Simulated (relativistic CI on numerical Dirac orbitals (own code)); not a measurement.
## Line list: Forbidden lines, Ra⁶⁰⁺

Calculated at this level of theory: Dirac-Coulomb-Breit CI, KLI orbitals optimised for each configuration, QED by a radiative potential, unscaled Slater integrals (own radial code, finite nucleus).

Configuration list (outside the closed core [Ne]): 3s²3p⁶3d¹⁰, 3s²3p⁶3d⁹4s, 3s²3p⁶3d⁹4p, 3s²3p⁶3d⁹4d, 3s²3p⁵3d¹⁰4s, 3s²3p⁶3d⁹4f, 3s²3p⁵3d¹⁰4p, 3s²3p⁶3d⁸4s², 3s²3p⁵3d¹⁰4d, 3s²3p⁶3d⁸4s4p, 3s3p⁶3d¹⁰4s, 3s²3p⁶3d⁹5s, 3s²3p⁵3d¹⁰4f, 3s²3p⁶3d⁸4p², 3s²3p⁶3d⁸4s4d, 3s²3p⁶3d⁹5p. Levels of other configurations are missing.

```
λ vac (Å)                  Lower                     Upper  Type   A (s⁻¹)  E lower (eV)  E upper (eV)
   2.6618     3s²3p⁶3d¹⁰ ¹S0 [1]    3s²3p⁵3d¹⁰4f ³F2 [109]    E2  1.70e+12          0.00       4657.93
   3.1473     3s²3p⁶3d¹⁰ ¹S0 [1]     3s²3p⁵3d¹⁰4f ¹D2 [81]    E2  2.17e+12          0.00       3939.40
   3.5743     3s²3p⁶3d¹⁰ ¹S0 [1]     3s²3p⁵3d¹⁰4p ³P2 [62]    E2  1.18e+11          0.00       3468.81
   3.7768     3s²3p⁶3d¹⁰ ¹S0 [1]     3s²3p⁶3d⁹4f ¹D°2 [47]    M2  6.77e+09          0.00       3282.79
   3.8468     3s²3p⁶3d¹⁰ ¹S0 [1]      3s²3p⁶3d⁹4d ³D2 [38]    E2  4.27e+10          0.00       3223.01
   3.9082     3s²3p⁶3d¹⁰ ¹S0 [1]      3s²3p⁶3d⁹4d ³F2 [32]    E2  8.53e+10          0.00       3172.41
   4.0360     3s²3p⁶3d¹⁰ ¹S0 [1]      3s²3p⁶3d⁹4d ¹D2 [26]    E2  1.04e+11          0.00       3071.93
   4.6707    3s²3p⁶3d⁹4s ³D2 [7]    3s²3p⁶3d⁸4s² ³P0 [149]    E2  4.74e+10       2582.28       5236.81
   4.7024    3s²3p⁶3d⁹4s ³D3 [2]    3s²3p⁶3d⁸4s² ³P1 [128]    E2  2.19e+10       2427.55       5064.17
   4.7053    3s²3p⁶3d⁹4s ³D3 [2]    3s²3p⁶3d⁸4s² ¹G4 [127]    E2  5.94e+09       2427.55       5062.56
   4.7097    3s²3p⁶3d⁹4s ¹D2 [3]    3s²3p⁶3d⁸4s² ¹G4 [127]    E2  1.69e+10       2430.05       5062.56
   4.7149    3s²3p⁶3d⁹4s ³D3 [2]    3s²3p⁶3d⁸4s² ³P2 [125]    E2  1.91e+10       2427.55       5057.16
   4.7209   3s²3p⁶3d⁹4p ³F°3 [5]  3s²3p⁶3d⁸4s4p ³H°5 [141]    E2  1.93e+10       2561.85       5188.11
   4.7247    3s²3p⁶3d⁹4s ³D1 [6]    3s²3p⁶3d⁸4s² ³F2 [148]    E2  1.22e+10       2580.80       5204.98
   4.7273    3s²3p⁶3d⁹4s ³D2 [7]    3s²3p⁶3d⁸4s² ³F2 [148]    E2  3.28e+10       2582.28       5204.98
   4.7373    3s²3p⁶3d⁹4s ³D3 [2]    3s²3p⁶3d⁸4s² ³F3 [123]    E2  1.35e+10       2427.55       5044.72
   4.7419    3s²3p⁶3d⁹4s ¹D2 [3]    3s²3p⁶3d⁸4s² ³F3 [123]    E2  9.29e+09       2430.05       5044.72
   4.7641  3s²3p⁶3d⁹4p ³F°4 [10]  3s²3p⁶3d⁸4s4p ⁵G°5 [186]    E2  1.29e+10       2818.44       5420.92
   4.8014     3s²3p⁶3d¹⁰ ¹S0 [1]       3s²3p⁶3d⁹4s ³D2 [7]    E2  1.82e+10          0.00       2582.28
   4.9539    3s²3p⁶3d⁹4s ¹D2 [3]    3s²3p⁶3d⁸4s² ¹S0 [114]    E2  4.33e+10       2430.05       4932.82
   4.9648   3s²3p⁶3d⁹4p ³F°3 [5]  3s²3p⁶3d⁸4s4p ³P°1 [126]    E2  1.68e+10       2561.85       5059.13
   4.9926    3s²3p⁶3d⁹4s ³D1 [6]    3s²3p⁶3d⁸4s² ³P1 [128]    E2  1.91e+10       2580.80       5064.17
   4.9988    3s²3p⁶3d⁹4s ³D2 [7]    3s²3p⁶3d⁸4s² ¹G4 [127]    E2  2.15e+10       2582.28       5062.56
   5.0030    3s²3p⁶3d⁹4s ³D3 [2]    3s²3p⁶3d⁸4s² ¹D2 [113]    E2  8.03e+09       2427.55       4905.73
   5.0067    3s²3p⁶3d⁹4s ³D1 [6]    3s²3p⁶3d⁸4s² ³P2 [125]    E2  1.57e+10       2580.80       5057.16
   5.0081    3s²3p⁶3d⁹4s ¹D2 [3]    3s²3p⁶3d⁸4s² ¹D2 [113]    E2  3.36e+10       2430.05       4905.73
   5.0097    3s²3p⁶3d⁹4s ³D2 [7]    3s²3p⁶3d⁸4s² ³P2 [125]    E2  5.25e+09       2582.28       5057.16
   5.0156   3s²3p⁶3d⁹4p ³P°2 [4]  3s²3p⁶3d⁸4s4p ³D°1 [121]    E2  2.46e+10       2560.60       5032.57
   5.0179   3s²3p⁶3d⁹4p ³F°3 [5]  3s²3p⁶3d⁸4s4p ³F°2 [122]    E2  2.55e+10       2561.85       5032.71
   5.0204   3s²3p⁶3d⁹4p ³F°3 [5]  3s²3p⁶3d⁸4s4p ³D°3 [120]    E2  1.12e+10       2561.85       5031.47
   5.0275    3s²3p⁶3d⁹4s ³D3 [2]    3s²3p⁶3d⁸4s² ³F4 [112]    E2  2.87e+10       2427.55       4893.65
   5.0320    3s²3p⁶3d⁹4s ³D1 [6]    3s²3p⁶3d⁸4s² ³F3 [123]    E2  8.15e+09       2580.80       5044.72
   5.0326    3s²3p⁶3d⁹4s ¹D2 [3]    3s²3p⁶3d⁸4s² ³F4 [112]    E2  1.23e+10       2430.05       4893.65
   5.0350    3s²3p⁶3d⁹4s ³D2 [7]    3s²3p⁶3d⁸4s² ³F3 [123]    E2  1.19e+10       2582.28       5044.72
   5.0380   3s²3p⁶3d⁹4p ³P°2 [4]  3s²3p⁶3d⁸4s4p ³D°3 [119]    E2  3.48e+10       2560.60       5021.56
   5.0392   3s²3p⁶3d⁹4p ³P°2 [4]  3s²3p⁶3d⁸4s4p ³D°2 [118]    E2  1.56e+10       2560.60       5021.00
   5.0406   3s²3p⁶3d⁹4p ³F°3 [5]  3s²3p⁶3d⁸4s4p ³D°3 [119]    E2  5.07e+09       2561.85       5021.56
   5.0422  3s²3p⁶3d⁹4p ³D°3 [13]  3s²3p⁶3d⁸4s4p ³F°4 [156]    E2  1.04e+10       2825.12       5284.05
   5.0426   3s²3p⁶3d⁹4p ³F°3 [5]  3s²3p⁶3d⁸4s4p ³F°4 [117]    E2  3.09e+10       2561.85       5020.59
   5.0462   3s²3p⁶3d⁹4p ³F°3 [5]  3s²3p⁶3d⁸4s4p ³G°5 [116]    E2  3.12e+09       2561.85       5018.84
   5.0532  3s²3p⁶3d⁹4p ³F°4 [10]  3s²3p⁶3d⁸4s4p ⁵F°5 [151]    E2  1.47e+10       2818.44       5272.02
   5.0631  3s²3p⁶3d⁹4p ³F°4 [10]  3s²3p⁶3d⁸4s4p ⁵G°6 [150]    E2  3.10e+09       2818.44       5267.24
   5.0651   3s²3p⁶3d⁹4p ³P°2 [4]  3s²3p⁶3d⁸4s4p ⁵D°4 [115]    E2  5.29e+09       2560.60       5008.40
   5.0677   3s²3p⁶3d⁹4p ³F°3 [5]  3s²3p⁶3d⁸4s4p ⁵D°4 [115]    E2  6.00e+09       2561.85       5008.40
   5.1021     3s²3p⁶3d¹⁰ ¹S0 [1]       3s²3p⁶3d⁹4s ¹D2 [3]    E2  2.44e+10          0.00       2430.05
```

Terms are leading LS components. Brackets give the number of a level in order of energy, since labels repeat. The list gives strong lines, with weight on those to low levels, among the lowest 200 of 455 levels, so that lines to higher ones, which can be the strongest, are missing. Levels whose partners in the same complex of configurations lie outside the list can be far off, and so can their lines. Rates are taken at the computed energies, electric ones in the length gauge.

At this charge energies of transitions that change n are usually good to better than 1 %, and those within a shell (Δn = 0) to a few per cent.

LS names give the leading component of a level, which can be under half, so a name can repeat, a term be missing and a line seem to break the LS rules.

Run time: the run behind this took 0.68 s of wall time on one thread (processor not recorded).
